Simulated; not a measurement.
Consider the ligand exchange at a B–C bond: `OCBBCl` + H₂Se → `ClBB[SeH]` + CH₃OH.

Calculated with an electronic-structure code (gas phase, PBE0-D4/def2-TZVP geometries, no zero-point term in ΔE). CCSD(T)/CBS is the MP2 limit (def2-TZVPP, def2-QZVPP) plus CCSD(T) − MP2 in def2-TZVPP, frozen cores. This one scheme is used for every species. Functionals use def2-TZVPP. B3LYP here is the variant with VWN-RPA as its local correlation; programs differ in this. For Se outer-core shells are correlated without core-valence functions, which leaves a few kJ/mol of doubt a bond. Scalar relativity is left out up to krypton. One conformer a species, not always the lowest. Close contacts that the SMILES don't draw, and that count in the energies: B···O 1.69 Å in `OCBBCl`.

| level | ΔE (kJ/mol) |
| --- | --- |
| B3LYP-D4 | -97.2 |
| B2PLYP | -96.1 |
| PBE | -86.5 |
| r2SCAN | -89.1 |
| B3LYP | -97.3 |
| HF/def2-TZVPP | -118.7 |
| MP2/def2-TZVPP | -92.7 |
| MP2/CBS(def2) | -96.6 |

**Question.** What does CCSD(T)/CBS give? (An estimate is asked.)

**Answer.** The program gave: -96.0 kJ/mol. The listed levels differ from it by -1.2, -0.1, 9.5, 6.9, -1.3, -22.7, 3.3, -0.6 kJ/mol.

Largest T1 diagnostic among the species: 0.014.

In def2-TZVPP, CCSD(T) changes the Hartree–Fock value by +26.7 kJ/mol (the triples alone add +3.2 kJ/mol) and MP2 changes it by +26.1 kJ/mol. From PBE to PBE0 (25 % exact exchange), in def2-TZVPP and without D4, ΔE moves by −4.5 kJ/mol.

CCSD(T)/CBS has its own doubt, a few kJ/mol and more with outer-core shells, so smaller differences from it don't rank the levels.

Wall-clock times of runs on species here (3 to 10 atoms): PBE0-D4/def2-TZVPP single point (4 runs), 0.56 to 2.9 s each on 2 to 4 threads; PBE0-D4/def2-TZVP relaxation (4 runs), 3.7 to 27 s each on 2 to 4 threads; PBE0-D4/def2-TZVP vibrational analysis (3 runs), 4.5 s to 1.7 min each on 2 threads; CCSD(T)/def2-QZVPP single point (2 runs), 7.5 to 87 s each on 2 threads. They ran on various AMD EPYC and Arm Neoverse processors (where recorded). Some hosts were shared, and the program was a development build.
